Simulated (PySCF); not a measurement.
Molecule: SMILES C1([SiH2]N)CCC1, C4H11NSi.

Geometry (Å), atoms numbered from 1 in this order:
```xyz
17

N     2.5036    0.8554    0.5011
Si    1.3771   -0.4632    0.5881
C     0.0246   -0.2248   -0.6955
C    -1.2302   -1.1012   -0.4402
C    -1.9176    0.1277    0.1862
C    -0.8555    1.0300   -0.4713
H     3.1066    1.0389    1.2954
H     3.0065    1.0226   -0.3639
H     0.8087   -0.4339    1.9734
H     1.9608   -1.8352    0.3790
H     0.4736   -0.3225   -1.6992
H    -1.1186   -1.9981    0.1920
H    -1.7115   -1.4120   -1.3806
H    -1.8321    0.1282    1.2835
H    -2.9711    0.3076   -0.0756
H    -0.4302    1.8482    0.1313
H    -1.2089    1.4562   -1.4235
```

Geometry PBE0-D3(BJ)/def2-SVP throughout; GIAO in PySCF 2.14.0 with density-fitted response routines, gas phase, one conformer, non-relativistic; equivalent atoms averaged; basis pcSseg-1.

For orientation, KT2 gives these absolute shieldings σ: N1 255.8, Si2 389.4, C5 157.6, H9/H10 26.33, H13/H17 28.71, H14 28.89, H12/H16 29.19, H11 29.41, H7/H8 31.32 ppm.

A run gave: N1 257.8, Si2 378.1, C5 160.9, H9/H10 26.69, H13/H17 29.06, H14 29.21, H12/H16 29.52, H11 29.82, H7/H8 31.40 ppm (absolute shieldings σ).

Task: Which functional was used in that run?
A. BP86
B. CAM-B3LYP
C. OPBE
D. PBE
E. mPW1PW91

Result: E. Si2 tells them apart best: mPW1PW91 gives 378.1, BP86 gives 363.0, CAM-B3LYP gives 371.4, PBE gives 363.4, OPBE gives 387.0 ppm.

Wall time of the runs with 17 atoms in the input: mPW1PW91/pcSseg-1 NMR shielding, 18 s; CAM-B3LYP/pcSseg-1 NMR shielding, 23 s; PBE/pcSseg-1 NMR shielding, 28 s; KT2/pcSseg-1 NMR shielding, 29 s; BP86/pcSseg-1 NMR shielding, 41 s; OPBE/pcSseg-1 NMR shielding, 43 s. They ran on one thread of Arm Neoverse V1 (where recorded). The times give a sense of scale, and aren't a controlled comparison. Some hosts were shared with other jobs, which can slow a run.
